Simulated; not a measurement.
Values are calculated unless marked as measured or tabulated.
All-electron atom: Ds in [Rn] 5f14 6d9 7d1 (a chosen configuration; the ground configuration is not known).

Level of theory: Dirac Kohn-Sham, PBE, spin-unpolarised, spherical densities, finite nucleus; open shells fill j = l - 1/2 first; Fermi nuclear charge, rms radius 6.05 fm (estimated from 0.836 A^(1/3) + 0.57 fm) (a radial shooting solver on a logarithmic mesh with Libxc functionals).

Energy parts (eV):
part                       energy
total                 -1226187.80
kinetic                1715024.72
electron-nucleus      -3362768.56
Hartree                 439989.82
exchange-correlation    -18433.78

Orbitals (lengths in bohr, moments of r in powers of bohr; <r^-3> diverges for s and p1/2; r(max) is where P^2 peaks):
orbital  occ.  eigenvalue (eV)  <r^-3>       <r^4>      <r>    r(max)
1s1/2       2        -182196.6       -   7.021e-08  0.01017  0.005544
2s1/2       2        -36684.26       -   8.527e-06  0.04172   0.03588
2p1/2       2        -35726.77       -   4.481e-06  0.03253   0.02368
2p3/2       4        -25942.38   69090  0.00001274  0.04556   0.03533
3s1/2       2        -9773.245       -   0.0003064   0.1103    0.1030
3p1/2       2        -9303.130       -   0.0002478   0.1021   0.09384
3p3/2       4        -6948.144   18610   0.0005259   0.1253    0.1165
3d3/2       4        -6206.372    3368   0.0003176   0.1069   0.08817
3d5/2       6        -5794.527    2277   0.0003852   0.1133   0.09375
4s1/2       2        -2758.251       -    0.005782   0.2368    0.2282
4p1/2       2        -2528.912       -    0.005585   0.2324    0.2225
4p3/2       4        -1863.262    5407     0.01069   0.2750    0.2640
4d3/2       4        -1504.687   953.7     0.01020   0.2666    0.2501
4d5/2       6        -1395.038   622.0     0.01195   0.2781    0.2609
4f5/2       6        -923.8894   168.1    0.009956   0.2577    0.2139
4f7/2       8        -891.8899   152.8     0.01072   0.2630    0.2185
5s1/2       2        -699.4537       -     0.08549   0.4707    0.4561
5p1/2       2        -598.0482       -     0.09399   0.4791    0.4608
5p3/2       4        -410.7411    1513      0.1798   0.5640    0.5397
5d3/2       4        -262.6262   239.0      0.2442   0.5996    0.5597
5d5/2       6        -235.8163   152.4      0.2897   0.6257    0.5824
6s1/2       2        -122.3351       -       1.611   0.9788    0.9144
6p1/2       2         -87.1277       -       2.232    1.053    0.9646
5f5/2       6         -63.1973   29.21      0.7248   0.7450    0.6348
5f7/2       8         -57.8426   25.99      0.8078   0.7637    0.6478
6p3/2       4         -50.7226   270.7       5.308    1.299     1.165
6d3/2       4         -12.5427   23.76       24.70    1.791     1.441
6d5/2       5         -10.0278   13.68       35.60    1.943     1.536
7d3/2       1          -0.7202  0.2338       23040    10.39     9.388
7d5/2       0          -0.6931  0.1650       25100    10.67     9.652

The highest occupied level is 7d3/2 at -0.720 eV. The density falls to 0.001 e/bohr^3 at r = 4.15 bohr. Summed over all electrons, <r^2> = 190.3 bohr^2, which gives a Langevin (diamagnetic) susceptibility term of -151 x 10^-6 cm^3/mol. The electron density at the nucleus is 2.917e+07 e/bohr^3.

Time and hardware: the run behind this needed 0.19 s of wall time on one thread (processor not recorded).
